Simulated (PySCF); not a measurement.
Isomers of [C7H12F]+ (charge +1), one GFN2-xTB conformer each. Single-point energies are computed at PBE0/pcSseg-1 (PySCF, gas phase, no added dispersion term), electronic only.

| SMILES | GFN2-xTB relative energy (kcal/mol) |
| --- | --- |
| C=C[C+](CF)CCC | 28.1 |
| C/C=C/[C+](C)[C@H](C)F | 10.7 |
| FC[C+]1CCCCC1 | 0.0 |
| C[C+](CCF)C1CC1 | 11.4 |
| C[CH+]/C(CC)=C(\C)F | 12.5 |

Conformers: `[CH2:1]=[CH:2][C+:3]([CH2:4][F:5])[CH2:6][CH2:7][CH3:8]` (charge +1) with C1–C2–C3–C4 176°, C2–C3–C4–F5 -177°, C2–C3–C6–C7 96°, C3–C6–C7–C8 -177°; `[CH3:1]/[CH:2]=[CH:3]/[C+:4]([CH3:5])[C@H:6]([CH3:7])[F:8]` (charge +1) with C2–C3–C4–C5 177°, C3–C4–C6–C7 97°; `[F:1][CH2:2][C+:3]1[CH2:4][CH2:5][CH2:6][CH2:7][CH2:8]1` (charge +1) with F1–C2–C3–C4 4°, C2–C3–C4–C5 173°, C3–C4–C5–C6 -48°, C4–C5–C6–C7 63°, C5–C6–C7–C8 -23°; `[CH3:1][C+:2]([CH2:3][CH2:4][F:5])[CH:6]1[CH2:7][CH2:8]1` (charge +1) with C1–C2–C3–C4 69°, C2–C3–C4–F5 63°, C1–C2–C6–C7 149°; `[CH3:1][CH+:2]/[C:3]([CH2:4][CH3:5])=[C:6](\[CH3:7])[F:8]` (charge +1) with C1–C2–C3–C4 0°, C2–C3–C4–C5 88°.

Task: What does PBE0/pcSseg-1 give for the same structures?

Result: 
```
                SMILES  PBE0/pcSseg-1 E (Eh)  PBE0/pcSseg-1 (kcal/mol)  GFN2-xTB (kcal/mol)  point group
   C[CH+]/C(CC)=C(\C)F            -373.04404                       0.0                 12.5           C1
C/C=C/[C+](C)[C@H](C)F            -373.03857                       3.4                 10.7           C1
         FC[C+]1CCCCC1            -373.03580                       5.2                  0.0           C1
       C[C+](CCF)C1CC1            -373.02487                      12.0                 11.4           C1
        C=C[C+](CF)CCC            -373.01104                      20.7                 28.1           C1
```

GFN2-xTB puts FC[C+]1CCCCC1 lowest instead; measured from each level's own lowest isomer, the values differ by up to 12.5 kcal/mol (C[CH+]/C(CC)=C(\C)F: 12.5 against 0.0). Neighbours under 5.0 kcal/mol apart (C[CH+]/C(CC)=C(\C)F and C/C=C/[C+](C)[C@H](C)F; C/C=C/[C+](C)[C@H](C)F and FC[C+]1CCCCC1) can change places with a better method, another conformer or zero-point energy.

Task: Which frontier levels and rotational constants go with these structures?

Result: 
| SMILES | HOMO (eV, PBE0/pcSseg-1) | LUMO (eV) | A, B, C (MHz) |
| --- | --- | --- | --- |
| C[CH+]/C(CC)=C(\C)F | -13.12 | -8.34 | 2454, 1623, 1070 |
| C/C=C/[C+](C)[C@H](C)F | -13.44 | -8.33 | 2688, 1383, 1060 |
| FC[C+]1CCCCC1 | -13.67 | -8.48 | 3795, 1380, 1124 |
| C[C+](CCF)C1CC1 | -13.88 | -7.80 | 2595, 1642, 1242 |
| C=C[C+](CF)CCC | -13.69 | -8.78 | 1999, 1674, 980.7 |

Task: As an exercise, what shares would exp(−E/RT) give at 1000 K from these electronic energies alone (no entropy, no degeneracies)?

Result: RT = 1.987 kcal/mol: C[CH+]/C(CC)=C(\C)F 79.7 %, C/C=C/[C+](C)[C@H](C)F 14.1 %, FC[C+]1CCCCC1 5.9 %, C[C+](CCF)C1CC1 0.2 %, C=C[C+](CF)CCC under 0.1 %.

Timing: 5 timed runs behind this (PBE0/pcSseg-1 NMR shielding; inputs of 20 atoms) took 30 to 91 s of wall time each (median 45 s), on one thread of various Arm Neoverse and Intel Xeon processors (where recorded). Some hosts were shared with other jobs.
